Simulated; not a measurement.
Values are calculated unless marked as measured or tabulated.
Np VI, configuration [Xe] 4f14 5d10 5f3 6s1 6p6 (not the ground configuration). Level of theory: scalar-relativistic Kohn-Sham, PBEsol, spin-polarised, spherical densities, finite nucleus; open shells are filled with parallel spins first (spin-orbit coupling, left out, can overturn this in heavy ions); Fermi nuclear charge, rms radius 5.7436 fm (a radial shooting solver on a logarithmic mesh with Libxc functionals).

Unscreened Slater integrals over Kohn-Sham orbitals (hartree). They are taken over the spin-up orbitals.

| integral | value |
|---|---|
| F0(5f,5f) | 0.73955 |
| F2(5f,5f) | 0.37525 |
| F4(5f,5f) | 0.24666 |
| F6(5f,5f) | 0.18154 |
| F0(5f,6p) | 0.61006 |
| F2(5f,6p) | 0.28189 |
| G2(5f,6p) | 0.18608 |
| G4(5f,6p) | 0.13973 |
| F0(5f,6s) | 0.68183 |
| G3(5f,6s) | 0.22214 |
| F0(5f,5d) | 0.85343 |
| F2(5f,5d) | 0.40979 |
| F4(5f,5d) | 0.26469 |
| G1(5f,5d) | 0.48659 |
| G3(5f,5d) | 0.30127 |
| G5(5f,5d) | 0.21518 |
| F0(6p,6p) | 0.54754 |
| F2(6p,6p) | 0.30239 |
| F0(6p,6s) | 0.58884 |
| G1(6p,6s) | 0.37380 |
| F0(6p,5d) | 0.65997 |
| F2(6p,5d) | 0.23140 |
| G1(6p,5d) | 0.069734 |
| G3(6p,5d) | 0.067327 |
| F0(6s,6s) | 0.64720 |
| F0(6s,5d) | 0.75652 |
| G2(6s,5d) | 0.13418 |
| F0(5d,5d) | 1.0478 |
| F2(5d,5d) | 0.55610 |
| F4(5d,5d) | 0.37918 |

Derived for the open shells (J is the average intra-shell exchange parameter used in DFT+U). 5f: F4/F2 = 0.657, F6/F2 = 0.484, J = (286 F2 + 195 F4 + 250 F6)/6435 = 0.03121 hartree.

The calculation behind this needed 0.3 s on one thread (processor not recorded).
